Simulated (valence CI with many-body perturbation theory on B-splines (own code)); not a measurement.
**Ra⁴⁷⁺ in brief**

Method: configuration interaction combined with many-body perturbation theory (CI+MBPT): five valence electrons over a frozen Dirac-Fock core [Kr], radial functions for each j: 7 s, 7 p, 8 d, 6 f, 4 g, 1 h, with the one-electron correlation potential Σ1 (screened to all orders), the two-electron term Σ2, the three-electron term Σ3, Breit, model QED; selected single and double excitations, second order for the rest, scaled by the run's own slope (own B-spline code, finite nucleus).

No measured spectrum was set against this ion. As an estimate, large intervals hold to a few tenths of a per cent, small ones and those within an open d or f shell to about a per cent. Excitations out of the core, of the other parity, are not computed and may begin above about 170 eV (a cautious bound); beyond it only levels of the ground parity were kept, without lifetimes.

Levels are named by their leading jj configuration (3d3/2^4 stands for four electrons in 3d with j = 3/2), which in mixed levels can hold well under half, so a name can repeat and another be missing.

Rates and lifetimes use the calculated energies. Strong lines usually hold to 10 to 20 %, long lifetimes can be off by a factor of two.

Task: What is the ground level?

Result: (4d3/2^4 4d5/2) J=5/2, composition 26 % 4d⁵ ²D + 24 % 4d⁵ ⁴P + 19 % 4d⁵ ²F, g = 1.258.

Task: What is the ionisation energy?

Result: 2545.5 eV; NIST lists 2544 ± 4 eV (theoretical).

Task: How well does LS coupling describe the low levels?

Result: Among the lowest 20 levels the leading LS term, summed over configurations, holds 49 % on average. For single configurations the figures are 49 % in LS and 98 % in jj coupling. Terms mix most in the J = 5/2 level at 0.00 eV, where the leading one holds 26 %.

The calculation behind this needed 7.8 min of wall time on one thread of Intel Xeon at 2.3 GHz. The host was shared with other jobs, which can slow a run.
